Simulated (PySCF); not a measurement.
# A small calculation by hand: oscillator strength and radiative lifetime

trans-Ga2(mu-F)2(H)2(F)2 (F4Ga2H2; two bridging F, one terminal H and one terminal F on each Ga), SMILES [F][GaH][F].[GaH]([F])[F] (of the two monomers; the molecule is their bridged dimer), neutral, multiplicity 1.

Geometry optimised at PBE0-D3(BJ)/def2-SVP. The isomer is the one that the SMILES or the coordinates give; other isomers of the formula were not compared.

PySCF with TDA-LC-ωPBE/def2-SVPD puts the first singlet state with f over 0.02 at 9.38 eV (vertical), with the transition dipole (0.000, 0.000, 0.741) in atomic units.

Task: Find the oscillator strength, the wavelength and the radiative lifetime that this transition would have in vacuum if emission retraced absorption.

Result: 
|μ|² = 0.5491 au, so |μ| = 1.88 D. ΔE = 9.38/27.211 = 0.3447 hartree. f = (2/3) ΔE |μ|² = 0.126 (the program prints 0.126).
λ = 1239.84/9.38 = 132 nm; ν = 75655 cm⁻¹.
Einstein's coefficient A = 0.6670 ν² f s⁻¹ (ν in cm⁻¹) = 4.8e8 s⁻¹, so τ = 1/A = 2.1 ns. This state is S2; the lower singlet has f = 0.000. The figure is the radiative limit of this one transition; relaxation, internal conversion, crossing to triplets and a medium change what is measured.
